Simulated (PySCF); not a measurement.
MP2, SCS-MP2 and SOS-MP2 from spin components

System: C₂H₂F₃O₂ (SMILES OC(=[OH+])C(F)(F)F), charge +1, singlet, geometry from GFN2-xTB. Level: MP2/STO-3G (PySCF). Sums are taken with unrounded values, so a last digit can differ.

The PySCF input:
```python
from pyscf import gto, scf, mp

mol = gto.Mole()
mol.atom = '''
    O     1.60853260   -0.88459897    0.02028416
    C     0.90805593    0.14957858   -0.08119017
    O     1.25456321    1.33780754   -0.27055162
    C    -0.66666345   -0.09815298    0.05643252
    F    -1.30533713    1.03736901   -0.08535804
    F    -0.89868137   -0.60744521    1.24860373
    F    -1.03378219   -0.94934942   -0.87846494
    H     2.59287415   -0.88028630   -0.04247575
    H     2.19421086    1.62089485   -0.36986561
'''
mol.basis = 'sto-3g'
mol.charge = 1
mol.verbose = 4
mol.build()

mf = scf.RHF(mol)
mf.kernel()

pt = mp.MP2(mf)
pt.kernel()
print('E(MP2) = %.10f' % pt.e_tot)
```

It gave an SCF energy of -517.521931 Eh, a same-spin correlation energy of -0.050822 Eh and an opposite-spin one of -0.199875 Eh.

### Question
Work out the MP2, SCS-MP2 (6/5 and 1/3) and SOS-MP2 (1.3 and 0) correlation and total energies.

### Answer
MP2: -0.199875 + (-0.050822) = -0.250698 Eh, total -517.772628 Eh, as the program printed. SCS-MP2: 1.2 × (-0.199875) + (-0.050822)/3 = -0.256791 Eh, total -517.778722 Eh. SOS-MP2: 1.3 × (-0.199875) = -0.259838 Eh, total -517.781769 Eh. Opposite spins carry 80 % of the MP2 correlation; same-spin pairs are already kept apart by exchange.
